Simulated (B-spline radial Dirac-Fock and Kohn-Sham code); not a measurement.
2p1/2 emission of Hs⁶⁺

System: the Hs⁶⁺ ion, [Rn] 5f14 6d2 (predicted ground configuration).

Input of the calculation (task.json; shells as n, l, electrons):

```json
{"items": [{
  "Z": 108,
  "q": 6,
  "cfg": [[1, 0, 2], [2, 0, 2], [2, 1, 6], [3, 0, 2], [3, 1, 6], [3, 2, 10], [4, 0, 2], [4, 1, 6], [4, 2, 10], [4, 3, 14], [5, 0, 2], [5, 1, 6], [5, 2, 10], [5, 3, 14], [6, 0, 2], [6, 1, 6], [6, 2, 2]],
  "A": 269,
  "rrms": 5.9666,
  "do": ["binding", "quiet", "decay"],
  "holes": ["K", "L1", "L2", "L3", "M1", "M2", "M3", "M4", "M5", "N1", "N2", "N3", "N4", "N5", "N6", "N7"]
}]}
```

Launch: `python xray_run.py task.json out`

These are calculated numbers from a radial B-spline solver; the model is independent-particle radiative and Coulomb Auger rates from relativistic LDA hole-state orbitals, with Dirac-Fock energies.

```
 line  multipole  energy (eV)  width (meV)  share (%)
L2-L3         M1       8717.5         3.54     0.0375
L2-M1         E1      24411.6          208       2.21
L2-M3         E2      27007.6         14.0      0.149
L2-M4         E1      27753.6         6870       72.9
L2-M5         M2      28126.3         2.11     0.0223
L2-N1         E1      31074.9         60.3      0.640
L2-N3         E2      31904.2         4.77     0.0507
L2-N4         E1      32266.3         1770       18.8
L2-N6         E2      32843.3         15.8      0.168
L2-O1         E1      33045.6         17.8      0.189
L2-O4         E1      33462.0          431       4.57
L2-P1         E1      33600.3         4.16     0.0442
L2-O6         E2      33663.6         3.27     0.0347
L2-P4         E1      33713.6         12.8      0.135
```

The listed lines hold 100.0 % of the radiative rate. The radiative width is 9.42 eV in the length form and 9.70 eV in the velocity form; the two differ because the transition energies are not eigenvalue differences of the potential that gave the orbitals.
